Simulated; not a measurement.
Reactions of C3H10B2 (`BCCBC`).

Program: an electronic-structure code. Geometries: PBE0-D4/def2-TZVP. ΔE: electronic, gas phase. CBS: MP2 limit from def2 TZ/QZ plus the TZ coupled-cluster correction, frozen cores. This one scheme is used for every species. Double bonds are as drawn, so ΔE can hold a change between cis and trans. DFT in def2-TZVPP. def2 core potentials past Kr. For Br, Sb, Se outer-core shells are correlated without core-valence functions, which leaves a few kJ/mol of doubt a bond. Scalar relativity is left out up to krypton. Each species was taken in one conformer, which may not be the lowest. Close contacts that the SMILES don't draw, and that count in the energies: S···B 2.15 Å in `CBCS`.

```tsv
reaction	ωB97X-V (kcal/mol)	MP2/CBS(def2) (kcal/mol)	r2SCAN-D4 (kcal/mol)	PBE-D4 (kcal/mol)	CCSD(T)/CBS(def2) (kcal/mol)
`BCCBC` + `CC(N)O` → `BNC(C)O` + `CBCC`	-37.4	-37.3	-37.7	-37.8	-37.3
`BCCBC` + `CC(O)[SeH]` → `B[Se]C(C)O` + `CBCC`	-26.3	-28.3	-28.8	-29.3	-27.7
`BCCBC` + `C=CS` → `BSC=C` + `CBCC`	-26.3	-27.3	-27.5	-27.8	-26.7
`BCCBC` + `O[SiH2][AlH2]` → `BCO[SiH2][AlH2]` + `CBC`	9.3	13.2	9.6	9.4	11.5
`BCCBC` + `Cl[SiH2][SbH2]` → `C[BH][SbH2]` + `BCC[SiH2]Cl`	4.7	4.8	6.0	6.6	4.7
`BCCBC` + `[SiH3]/C=C/Br` → `CB/C=C/Br` + `BCC[SiH3]`	-3.6	-4.6	-4.5	-4.8	-4.1
`BCCBC` + H₂S → `CBCS` + `BC`	-4.5	-6.5	-6.7	-8.0	-4.9
`BCCBC` + `O[SiH2]N[SiH3]` → `CN([SiH3])[SiH2]O` + `BCCB`	18.9	16.7	18.0	14.9	18.7
`BCCBC` + HBr → `BBr` + `CBCC`	-21.4	-22.5	-21.6	-21.3	-22.0
`BCCBC` + `[SiH3][SiH2][SeH]` → `B[Se][SiH2][SiH3]` + `CBCC`	-21.2	-23.1	-22.1	-22.6	-22.5
```

Largest T1 diagnostic: 0.014, for `BSC=C`.

Wall-clock times of runs on species here (2 to 15 atoms): PBE-D4/def2-TZVPP single point (27 runs), 0.2 to 7 s each on 2 to 4 threads, plus one NVIDIA H100 GPU for one of the runs; PBE0-D4/def2-TZVP vibrational analysis (18 runs), 2.9 s to 8.7 min each on 2 to 4 threads. They ran on various AMD EPYC, Arm Neoverse and Intel Xeon processors (where recorded). Some hosts and some GPUs were shared, so the times are rough. The program was a development build.
